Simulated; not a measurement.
Reactions of C₂H₆AlFO, SMILES `C[O][Al]([CH3])[F]`.

Program: an electronic-structure code. Geometries: PBE0-D4/def2-TZVP. ΔE: electronic, gas phase. CCSD(T)/CBS is the MP2 limit (def2-TZVPP, def2-QZVPP) plus CCSD(T) − MP2 in def2-TZVPP, frozen cores. This one scheme is used for every species. DFT in def2-TZVPP. Triplets are unrestricted, without spin–orbit coupling. Elements past krypton have def2 core potentials. For Cd, Ge, Ti outer-core shells are correlated without core-valence functions, which leaves a few kJ/mol of doubt a bond. Scalar relativity is left out up to krypton. One conformer a species, not always the lowest.

```tsv
reaction	B2PLYP (eV)	ωB97M-V (eV)	r2SCAN-D4 (eV)	CCSD(T)/CBS(def2) (eV)
`C[O][Al]([CH3])[F]` + CH₃OH → `C[O][Al]([F])[O]C` + CH₄	-1.28	-1.20	-1.25	-1.24
`C[O][Al]([CH3])[F]` → `C[CH2][Al]([OH])[F]`	-0.39	-0.41	-0.40	-0.46
`C[O][Al]([CH3])[F]` + H–F → `[CH3][Al]([F])[F]` + CH₃OH	-0.53	-0.52	-0.53	-0.51
`C[O][Al]([CH3])[F]` + `[OH][Ti]([OH])([OH])[F]` → `C[O][Al]([CH3])[OH]` + `[OH][Ti]([OH])([F])[F]`	0.07	0.04	0.02	0.12
`C[O][Al]([CH3])[F]` + `[OH][GeH3]` → `[CH3][Al]([F])[O][GeH3]` + CH₃OH	-0.19	-0.18	-0.17	-0.21
`C[O][Al]([CH3])[F]` → `C[O][AlH][CH2]F`	3.27	3.20	3.26	3.30
`C[O][Al]([CH3])[F]` → `CO[CH2][AlH][F]`	2.61	2.54	2.59	2.60
`C[O][Al]([CH3])[F]` + H–F → `C[O][Al]([F])[F]` + CH₄	-1.86	-1.76	-1.82	-1.79
`C[O][Al]([CH3])[F]` → `[CH2]` (triplet) + `[CH3][Al]([OH])[F]`	3.83	3.93	3.68	3.87
`C[O][Al]([CH3])[F]` + `[NH2][Cd][OH]` → `C[O][Cd][NH2]` + `C[O][AlH][F]`	1.14	1.17	1.18	1.20
```

Largest T1 diagnostic: 0.023, for `[OH][Ti]([OH])([OH])[F]`.

Wall-clock times of runs on species here (2 to 12 atoms): PBE0-D4/def2-TZVPP single point (20 runs), 0.15 to 4.3 s each on 2 to 4 threads; CCSD(T)/def2-TZVPP single point (20 runs), 0.25 s to 6 min each on 2 to 4 threads, plus one NVIDIA H100 GPU for 2 of the runs. They ran on various AMD EPYC, Arm Neoverse and Intel Xeon processors (where recorded). Some hosts and some GPUs were shared, so the times are rough. The program was a development build.
